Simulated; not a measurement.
A set of 12 reactions (substitution), with CCSD(T)/CBS values in kJ/mol:

| reaction | ΔE |
| --- | --- |
| `B[C](=C)[AlH][CH3]` + `NCF` → `BC(=C)NCF` + `[CH3][AlH2]` | 43.5 |
| `COC=C(O)O` + HCl → `CO/C=C(\O)Cl` + H₂O | 18.5 |
| `OC(F)Cl` + H–F → `OC(F)F` + HCl | -22.1 |
| `C[Si](F)([SiH3])S` + `[SH][GeH2][Cl]` → `C[S][GeH2][Cl]` + `F[SiH]([SiH3])S` | 60.8 |
| `CC(=N)SBO` + H₂Se → `CC(=N)[SeH]` + `OBS` | -5.2 |
| `CCO[SiH3]` + `BO` → `BOCO[SiH3]` + CH₄ | 16.2 |
| `C=CCF` + HI → `FCI` + `C=C` | 25.3 |
| `Cl[SiH2]CI` + `O[SiH2]F` → `F[SiH2]OCI` + `[SiH3]Cl` | 97.3 |
| `SC#C[TeH]` + `BO` → `BOC#CS` + H₂Te | 102.8 |
| `OC(S)S[SiH3]` + CH₃OH → `COC(O)S` + `[SiH3]S` | -1.5 |
| `FCI` + `CSS` → `CSSCF` + HI | -21.7 |
| `BC(=C)SC` + H–F → `C=C(F)SC` + BH₃ | 108.8 |

Program: an electronic-structure code. Geometries: PBE0-D4/def2-TZVP. ΔE: electronic, gas phase. CCSD(T)/CBS adds triple-zeta CCSD(T) − MP2 to the extrapolated MP2 energy (def2 sets, frozen cores). This one scheme is used for every species. Functionals use def2-TZVPP. B3LYP here is the variant with VWN-RPA as its local correlation; programs differ in this. Elements past krypton have def2 core potentials. For Ge, I, Se, Te outer-core shells are correlated without core-valence functions, which leaves a few kJ/mol of doubt a bond. Scalar relativity is left out up to krypton. One conformer a species, not always the lowest.

(1) Give the mean, mean absolute and largest difference (level minus CCSD(T)/CBS, kJ/mol) for: PBE-D4, r2SCAN-D4, B3LYP-D4, B2PLYP, r2SCAN, PBE0, B3LYP, HF/def2-TZVPP, MP2/def2-TZVPP, SCS-MP2/def2-TZVPP, CCSD/def2-TZVPP, SCS-MP2/def2-QZVPP, HF/CBS(def2), MP2/CBS(def2). (An estimate is asked.)

The largest T1 diagnostic in the set is 0.015, for `BOC#CS` (customary mark 0.02).

CCSD(T)/CBS is a level of theory with its own doubt, and the functionals carry their triple-zeta basis error, so these figures describe this set and don't rank the functionals.

Results:

(1) The program gave:
```tsv
level	mean	mean absolute	largest
PBE-D4	-4.6	5.3	-14.3
r2SCAN-D4	-4.7	7.0	-15.5
B3LYP-D4	-5.5	6.5	-15.3
B2PLYP	-4.0	5.3	-14.0
r2SCAN	-4.9	7.1	-16.8
PBE0	-3.7	6.2	-16.3
B3LYP	-6.7	8.9	-22.9
HF/def2-TZVPP	-7.7	14.8	-33.0
MP2/def2-TZVPP	1.5	2.5	8.5
SCS-MP2/def2-TZVPP	-1.3	2.9	-6.8
CCSD/def2-TZVPP	-2.2	6.0	-12.1
SCS-MP2/def2-QZVPP	-0.1	1.5	4.7
HF/CBS(def2)	-7.6	14.5	-32.5
MP2/CBS(def2)	3.3	5.1	11.4
```

Wall-clock times of runs on species here (2 to 13 atoms): PBE-D4/def2-TZVPP single point (43 runs), 0.2 to 4 s each; r2SCAN-D4/def2-TZVPP single point (43 runs), 0.45 to 6.5 s each; B3LYP-D4/def2-TZVPP single point (43 runs), 0.25 s to 2.3 min each; PBE0-D4/def2-TZVP relaxation (43 runs), 0.65 to 48 s each; MP2/def2-QZVPP single point (29 runs), 3.4 to 39 s each; PBE0-D4/def2-TZVP vibrational analysis (32 runs), 0.8 s to 3.8 min each. They ran on 2 to 4 threads of various AMD EPYC, Arm Neoverse and Intel Xeon processors (where recorded). Some hosts were shared with other jobs. The program was a development build.
